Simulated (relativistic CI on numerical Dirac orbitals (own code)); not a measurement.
## Slater and spin-orbit integrals, At XXIV

Computed by Dirac-Coulomb-Breit CI, KLI orbitals optimised for each configuration, model QED (radiative potential, 1s self-energy scaled to tabulated hydrogen-like ionisation energies), unscaled Slater integrals (own radial code, finite nucleus).

Slater integrals F^k, G^k are unscaled and averaged over j, outside the closed core [Kr] 4d10; ζ comes from projecting the Hamiltonian with its Breit term on Σ l·s of the shell.

- 4f14 5s 5p: G^1(5s,5p) = 175960, ζ(5p) = 219300 cm⁻¹; <r>(5s) = 0.7197, <r^2>(5s) = 0.5766, <r>(5p) = 0.7762, <r^2>(5p) = 0.6728 (bohr units).
- 4f14 5s 5d: G^2(5s,5d) = 117490, ζ(5d) = 23915 cm⁻¹; <r>(5s) = 0.7195, <r^2>(5s) = 0.5764, <r>(5d) = 0.8524, <r^2>(5d) = 0.8153 (bohr units).
- 4f13 5s2 5p: ζ(4f) = 15012, F^2(4f,5p) = 103800, G^2(4f,5p) = 33710, G^4(4f,5p) = 30987, ζ(5p) = 224140 cm⁻¹; <r>(4f) = 0.3963, <r^2>(4f) = 0.1831, <r>(5p) = 0.7722, <r^2>(5p) = 0.666 (bohr units).

In this model ζ of a weakly bound d, f or g electron outside closed shells comes out too small, for d by up to a factor of two or three and at times with the wrong sign; that of an outer p electron is too small as well.

Averages of the first 10 configurations, taken without configuration mixing, which lowers the lowest level and can move excited configurations by several eV; other configurations of the list can lie among them:

```
Configuration  Parity  States  Average energy above the lowest level (eV)
     4f14 5s2    even       1                                         1.1
   4f14 5s 5p     odd      12                                        78.0
   4f14 5s 5d    even      20                                       181.8
  4f13 5s2 5p    even      84                                       143.3
   4f14 5s 5f     odd      28                                       286.4
   4f14 5p 5d     odd      60                                       262.3
   4f14 5s 5g    even      36                                       371.2
  4f13 5s2 5d     odd     140                                       250.0
     4f14 5p2    even      15                                       161.0
     4f13 5p3    even     280                                       309.5
```

Cost: the calculation behind this took 2.8 s on one thread of Intel Xeon Platinum 8488C (Sapphire Rapids). The host was shared with other jobs.
